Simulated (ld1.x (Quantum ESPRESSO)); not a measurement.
Building the RRKJ potential for ytterbium (Yb) (PBE, scalar-relativistic).

Input for ld1.x (Quantum ESPRESSO) 7.5:

```
&input
   title='Yb', zed=70., rel=1, dft='PBE', iswitch=3,
   config='[Xe] 4f14 5d0 6s1.75 6p0.25',
   nld=4, rlderiv=2.40, eminld=-6.0, emaxld=5.0, deld=0.02
 /
 &inputp
   pseudotype=2, tm=.false., lloc=-1, rcloc=2.05,
   nlcc=.false.,
   file_pseudopw='Yb.UPF', file_wfcaegen='ae.wfc', file_wfcncgen='nc.wfc', file_beta='beta', file_chi='chi'
 /
4
5S  1  0   2.00   0.00  1.25  1.25  0.0
5P  2  1   6.00   0.00  2.20  2.20  0.0
5D  3  2   0.00   0.00  2.15  2.15  0.0
4F  4  3  14.00   0.00  1.00  1.00  0.0
 &test
   configts(1)='4f14 5s2 5p6 5d0 6s1.75 6p0.25'
 /
```

Command:

```bash
ld1.x < Yb.in > Yb.out
```

Resulting log (shortened: banner, matrices, multipoles, cross overlaps and the repeated all-electron block are left out):

```
[... start of the log left out ...]
     s(1S/1S) =  1.000000  <r> =   0.0197  <r2> =    0.0005  r(max) =   0.0123
     s(2S/2S) =  1.000000  <r> =   0.0833  <r2> =    0.0082  r(max) =   0.0708
     s(2P/2P) =  1.000000  <r> =   0.0741  <r2> =    0.0067  r(max) =   0.0572
     s(3S/3S) =  1.000000  <r> =   0.2167  <r2> =    0.0537  r(max) =   0.1997
     s(3P/3P) =  1.000000  <r> =   0.2162  <r2> =    0.0542  r(max) =   0.1972
     s(4S/4S) =  1.000000  <r> =   0.4879  <r2> =    0.2688  r(max) =   0.4557
     s(4P/4P) =  1.000000  <r> =   0.5182  <r2> =    0.3057  r(max) =   0.4790
     s(3D/3D) =  1.000000  <r> =   0.1961  <r2> =    0.0451  r(max) =   0.1595
     s(5S/5S) =  1.000000  <r> =   1.2082  <r2> =    1.6465  r(max) =   1.0661
     s(5P/5P) =  1.000000  <r> =   1.4501  <r2> =    2.4042  r(max) =   1.2386
     s(4D/4D) =  1.000000  <r> =   0.5601  <r2> =    0.3644  r(max) =   0.4912
     s(4F/4F) =  1.000001  <r> =   0.7904  <r2> =    0.8824  r(max) =   0.4851
     s(5D/5D) =  1.000000  <r> =   3.7509  <r2> =   18.8070  r(max) =   2.0939
     s(6S/6S) =  1.000000  <r> =   3.8967  <r2> =   17.3692  r(max) =   3.2430
     s(6P/6P) =  1.000000  <r> =   5.8072  <r2> =   39.2791  r(max) =   4.6021

     ------------------------ End of All-electron run ------------------------

     --------------------- Generating NC pseudopotential ---------------------

      Generating local potential from pseudized AE potential:
      Matching radius rcloc =   2.0500

      Local pseudo, rcloc= 2.068 Estimated cut-off energy=     5.84 Ry
     Message from routine compute phi:
     negative determinant

      ld=  -0.697493 f2ae -2.256760 faenor  0.586071
           0        1270        1269   99.634128144368987

 %%%%%%%%%%%%%%%%%%%%%%%%%%%%%%%%%%%%%%%%%%%%%%%%%%%%%%%%%%%%%%%%%%%%%%%%%%%%%%
     Error in routine compute_chi (1):
     n is too large
 %%%%%%%%%%%%%%%%%%%%%%%%%%%%%%%%%%%%%%%%%%%%%%%%%%%%%%%%%%%%%%%%%%%%%%%%%%%%%%

     stopping ...
```

The run stopped because the Bessel-function wave could not be built (negative determinant in compute_phi), and the routine for χ then failed on it.

The run took about 0.22 s on one core of a shared server CPU.
